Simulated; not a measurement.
Reactions of CH$_{5}$B$_{2}$F, SMILES `BB(C)F`.

Gas-phase electronic energies from the program, PBE0-D4/def2-TZVP geometries. CCSD(T)/CBS is the MP2 limit (def2-TZVPP, def2-QZVPP) plus CCSD(T) − MP2 in def2-TZVPP, frozen cores. This one scheme is used for every species. Double bonds are as drawn, so ΔE can hold a change between cis and trans. Elements past krypton have def2 core potentials. For Sn outer-core shells are correlated without core-valence functions, which leaves a few kJ/mol of doubt a bond. One conformer a species, not always the lowest. Close contacts that the SMILES don't draw, and that count in the energies: Cl···B 2.10 Å in `[BH2][SnH2][CH2]Cl`.

(1) Order these by ΔE at CCSD(T)/CBS, lowest first. (Estimate.)
A. `BB(C)F` + `CC(=N)C[SiH3]` → `BB(C)C[SiH3]` + `CC(=N)F`
B. `BB(C)F` + `S=C=CCl` → `BB(C)Cl` + `FC=C=S`
C. `BB(C)F` + `C[CH2][SnH2][F]` → `BB(C)C` + `F[CH2][SnH2][F]`
D. `BB(C)F` + `C=C(O)[SiH3]` → `BOC(=C)[SiH3]` + `CBF`
E. `BB(C)F` + `Cl[CH2][SnH3]` → `[BH2][SnH2][CH2]Cl` + `CBF`
F. `BB(C)F` + `C#C/C=C/C` → `BB(F)/C=C/C` + `C#CC`

Largest T1 diagnostic: 0.016, for `FC=C=S`.

## Answers

(1) D (-170.1 kJ/mol), E (-31.8 kJ/mol), F (+0.6 kJ/mol), B (+79.6 kJ/mol), A (+126.8 kJ/mol), C (+202.4 kJ/mol).

Wall times of runs on species here (5 to 15 atoms): PBE0-D4/def2-TZVPP single point (18 runs), 0.75 to 5.5 s each; CCSD(T)/def2-TZVPP single point (18 runs), 7 s to 6 min each. They ran on 2 to 4 threads of various AMD EPYC and Arm Neoverse processors. The hosts were shared, so the times are rough. The program was a development build.
